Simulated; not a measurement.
CH2BO2, SMILES `O=C[B-]O` (singlet; the order of the spin states depends on the level; O–C–B–O torsion -102°, C–B–O–H torsion -175°) (charge -1, multiplicity 1). This singlet lies 0.13 eV below the relaxed triplet at the level frozen-core CCSD(T)/aug-cc-pVTZ // B3LYP-D3(BJ)/def2-TZVPD; other levels give the other order.

Cartesian coordinates (Å):
SMILES: O=C[B-]O
```xyz
6

O     -1.7790     1.0888     0.2585
C     -1.0028     0.1203     0.1171
B      0.4872    -0.0601     0.4244
O      1.4625    -0.0228    -0.5657
H     -1.4766    -0.8996    -0.0650
H      2.3086    -0.2266    -0.1693
```
Charge -1, spin multiplicity 1.

The restricted HF start is unstable towards unrestricted orbitals.

Give the natural occupations of the active orbitals, the CASSCF energy and the corrected energy for frozen-core fic-MRCISD+Q@CASSCF(6e,6o)/aug-cc-pVTZ // B3LYP-D3(BJ)/def2-TZVPD.


```yaml
natural_occupations: 1.98, 1.98, 1.96, 0.04, 0.02, 0.02
CASSCF energy: -213.5830 Ha
corrected_energy: -214.2481 Ha
weight_of_the_reference: 0.875
```
